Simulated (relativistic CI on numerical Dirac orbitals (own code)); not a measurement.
No⁷⁹⁺: q coefficients and field-shift factors

These numbers are calculated, not measured: Dirac-Coulomb-Breit CI, separate exchange-only KLI orbitals for each configuration, derivatives by finite differences, unscaled Slater integrals, QED left out (own radial code, finite nucleus).

CI space (outside the closed core [Ne]): 3s2 3p6 3d5, 3s2 3p5 3d6, 3s2 3p4 3d7, 3s 3p6 3d6, 3p6 3d7, 3s 3p5 3d7, 3s2 3p6 3d4 4s, 3s2 3p6 3d3 4s2. Levels of other configurations are missing.

With x = (α/α₀)² − 1 an excitation energy changes as ω = ω₀ + qx; K = 2q/ω₀ is the relative enhancement. Terms are leading LS components, so labels can repeat. The field-shift factor is F = δν/δ⟨r²⟩ for the transition from the lowest level.

Lowest level 3s2 3p6 3d5 2D_5/2.

```tsv
Level	ω₀ (cm⁻¹)	q (cm⁻¹)	K	F (GHz/fm²)
3s2 3p6 3d5 6S_5/2	2441437	2.708e+06	2.22	359
3s2 3p6 3d5 2H_11/2	2560849	2.642e+06	2.06	361
3s2 3p6 3d5 4G_7/2	2564763	2.683e+06	2.09	360
3s2 3p6 3d5 4D_3/2	2602951	2.71e+06	2.08	360
3s2 3p6 3d5 2G_9/2	2649715	2.673e+06	2.02	362
3s2 3p6 3d5 2D_5/2	2709873	2.693e+06	1.99	362
3s2 3p6 3d5 2F_7/2	2758163	2.69e+06	1.95	363
3s2 3p6 3d5 2S_1/2	2791600	2.731e+06	1.96	363
3s2 3p6 3d5 2D_3/2	3016060	2.742e+06	1.82	376
3s2 3p6 3d5 6S_5/2	4995214	5.414e+06	2.17	716
3s2 3p6 3d5 4G_11/2	5085776	5.356e+06	2.11	720
3s2 3p6 3d5 4D_7/2	5101592	5.396e+06	2.12	717
3s2 3p6 3d5 4G_9/2	5117455	5.373e+06	2.1	717
3s2 3p6 3d5 2I_13/2	5130412	5.321e+06	2.07	721
3s2 3p6 3d5 4D_1/2	5209988	5.426e+06	2.08	720
3s2 3p6 3d5 4P_3/2	5216900	5.421e+06	2.08	723
3s2 3p6 3d5 2F_5/2	5220136	5.399e+06	2.07	719
3s2 3p6 3d5 2H_9/2	5274664	5.384e+06	2.04	726
3s2 3p6 3d5 2G_7/2	5303526	5.375e+06	2.03	720
3s2 3p6 3d5 2D_3/2	5335924	5.393e+06	2.02	716
3s2 3p6 3d5 4F_5/2	5349947	5.419e+06	2.03	727
3s2 3p6 3d5 2G_7/2	5417935	5.392e+06	1.99	727
3s2 3p6 3d5 4P_1/2	5429889	5.42e+06	2	724
```

At this charge energies of transitions that change n are usually good to better than 1 %, and those within a shell (Δn = 0) to a few per cent.
